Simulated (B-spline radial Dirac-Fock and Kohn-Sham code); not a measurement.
## Binding energies of Pa⁵⁵⁺

System: protactinium as Pa⁵⁵⁺ in the configuration [Ar] 3d10 4s2 4p6; nuclear rms radius 5.6995 fm (A = 231).

Input file task.json (cfg lists n, l and occupation; rrms is the nuclear radius in fm):

```json
{"items": [{
  "Z": 91,
  "q": 55,
  "cfg": [[1, 0, 2], [2, 0, 2], [2, 1, 6], [3, 0, 2], [3, 1, 6], [3, 2, 10], [4, 0, 2], [4, 1, 6]],
  "A": 231,
  "rrms": 5.6995,
  "do": ["binding"]
}]}
```

Command: `python xray_run.py task.json out`

Level of theory: multi-electron Dirac-Fock with separately optimised hole states, Breit and Lamb-shift corrections added in first order; a radial finite-basis atomic code. No correlation. Energies are counted from the vacuum level.

All terms are in eV, carry their sign (relaxation lowers the binding energy) and add up to the binding energy; ⟨r⟩ is the mean radius of the orbital in the initial state.

```csv
subshell,−ε (Koopmans),relaxation,Gaunt,retardation,QED,binding energy,⟨r⟩ (bohr)
K,116469.2,-64.68,-515.91,50.41,-246.25,115692.8,0.014
L1,24322.3,-25.19,-63.81,5.07,-40.53,24197.8,0.057
L2,23532.4,-30.42,-105.18,9.97,-2.96,23403.8,0.047
L3,19896.2,-25.10,-67.56,15.69,-5.23,19814.0,0.057
M1,8348.8,-5.72,-14.06,1.23,-9.85,8320.4,0.147
M2,8000.2,-6.65,-22.56,1.91,-1.02,7971.9,0.138
M3,7126.0,-5.25,-14.38,3.48,-1.48,7108.4,0.155
M4,6586.8,-7.17,-10.49,1.04,0.67,6570.9,0.134
M5,6408.3,-6.58,-7.60,1.14,0.23,6395.5,0.139
N1,3949.0,-0.74,-4.73,0.51,-3.23,3940.8,0.296
N2,3781.8,-0.87,-7.33,0.70,-0.32,3774.0,0.292
N3,3492.2,-0.68,-4.75,1.27,-0.49,3487.5,0.316
```

For the deepest level, K (1s), the Breit terms make up -0.402 % of the binding energy, QED -0.213 % and orbital relaxation -0.056 %.

Going to the tabulated ground configuration of the next ion removes an electron from N3 (4p3/2), computed at 3487.5 eV. NIST lists 3488 ± 5 eV as the ionisation energy of this species (theoretical), +0.47 eV from the computed value, within the stated uncertainty.
